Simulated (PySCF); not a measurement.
A species of formula C2H12SSi4 has this rotational fingerprint, computed with PBE0/pcSseg-1 in PySCF (dipole) on a GFN2-xTB geometry, gas phase:

```
Rotational constants : A = 954.5, B = 865.3, C = 618.5 MHz
Dipole components    : |μa| = 0.56 D, |μb| = 0.65 D, |μc| = 1.72 D
Inertial defect      : -296.49 u·Å²
κ                    : 0.47
```

Question: Which candidate fits, each taken in the one conformer that was computed?
A. `[CH2:1]=[CH:2][S:3][SiH2:4][SiH2:5][SiH2:6][SiH3:7]` with C1–C2–S3–Si4 -2°, C2–S3–Si4–Si5 -174°, S3–Si4–Si5–Si6 40°, Si4–Si5–Si6–Si7 143°
B. `[CH3:1][CH2:2][Si@:3]1([SiH3:4])[SiH2:5][SiH2:6][S:7]1` with C1–C2–Si3–Si4 68°
C. `[CH3:1][SiH2:2][Si@@:3]1([SiH3:4])[SiH2:5][CH2:6][S:7]1` with C1–Si2–Si3–Si4 177°
D. `[CH3:1][S:2][Si@@H:3]1[SiH2:4][CH2:5][SiH2:6][SiH2:7]1` with C1–S2–Si3–Si4 61°, S2–Si3–Si4–C5 -145°, Si3–Si4–C5–Si6 42°, Si4–C5–Si6–Si7 -41°, C5–Si6–Si7–Si3 19°
E. `[CH2:1]=[CH:2][Si:3]([SiH3:4])([SiH3:5])[S:6][SiH3:7]` with C1–C2–Si3–Si4 115°, C2–Si3–S6–Si7 179°
F. `[CH3:1][C@H:2]1[SiH2:3][Si@@H:4]([S:5][SiH3:6])[SiH2:7]1` with Si3–Si4–S5–Si6 45°

Answer: C. It is C[SiH2][Si@@]1([SiH3])[SiH2]CS1, an asymmetric top, point group C1. The candidates at the same level (rigid rotor, commonest isotopes):

```json
{"SMILES": "C=C[Si]([SiH3])([SiH3])S[SiH3]", "A (MHz)": "940.9", "B (MHz)": "699.9", "C (MHz)": "695.2", "μa (D)": "0.40", "μb (D)": "0.15", "μc (D)": "0.68", "Δ (u·Å²)": "-532.24", "point group": "near Cs", "rotor": "–"}
{"SMILES": "CS[Si@@H]1[SiH2]C[SiH2][SiH2]1", "A (MHz)": "1428", "B (MHz)": "706.6", "C (MHz)": "582.8", "μa (D)": "1.54", "μb (D)": "0.11", "μc (D)": "0.72", "Δ (u·Å²)": "-201.84", "point group": "C1", "rotor": "asymmetric top"}
{"SMILES": "C[SiH2][Si@@]1([SiH3])[SiH2]CS1", "A (MHz)": "954.5", "B (MHz)": "865.3", "C (MHz)": "618.5", "μa (D)": "0.56", "μb (D)": "0.65", "μc (D)": "1.72", "Δ (u·Å²)": "-296.49", "point group": "C1", "rotor": "asymmetric top"}
{"SMILES": "C[C@H]1[SiH2][Si@@H](S[SiH3])[SiH2]1", "A (MHz)": "1372", "B (MHz)": "674.6", "C (MHz)": "632.0", "μa (D)": "1.64", "μb (D)": "1.18", "μc (D)": "0.02", "Δ (u·Å²)": "-317.91", "point group": "–", "rotor": "asymmetric top"}
{"SMILES": "C=CS[SiH2][SiH2][SiH2][SiH3]", "A (MHz)": "2567", "B (MHz)": "344.3", "C (MHz)": "320.3", "μa (D)": "0.28", "μb (D)": "0.78", "μc (D)": "0.57", "Δ (u·Å²)": "-87.06", "point group": "C1", "rotor": "near-prolate asymmetric top"}
{"SMILES": "CC[Si@]1([SiH3])[SiH2][SiH2]S1", "A (MHz)": "1258", "B (MHz)": "712.4", "C (MHz)": "616.5", "μa (D)": "0.63", "μb (D)": "1.94", "μc (D)": "1.05", "Δ (u·Å²)": "-291.34", "point group": "C1", "rotor": "asymmetric top"}
```

`CC[Si@]1([SiH3])[SiH2][SiH2]S1` has A 32 % too high; `C=C[Si]([SiH3])([SiH3])S[SiH3]` has B 19 % too low; `CS[Si@@H]1[SiH2]C[SiH2][SiH2]1` has A 50 % too high; `C[C@H]1[SiH2][Si@@H](S[SiH3])[SiH2]1` has A 44 % too high; `C=CS[SiH2][SiH2][SiH2][SiH3]` has A 169 % too high. No structure here is proved a minimum.

Timing: 6 timed runs behind this (PBE0/pcSseg-1 NMR shielding; inputs of 19 atoms) took 45 to 97 s of wall time each (median 72 s), on one thread of Arm Neoverse N1 or Arm Neoverse V2. The hosts were shared with other jobs, which can slow a run.
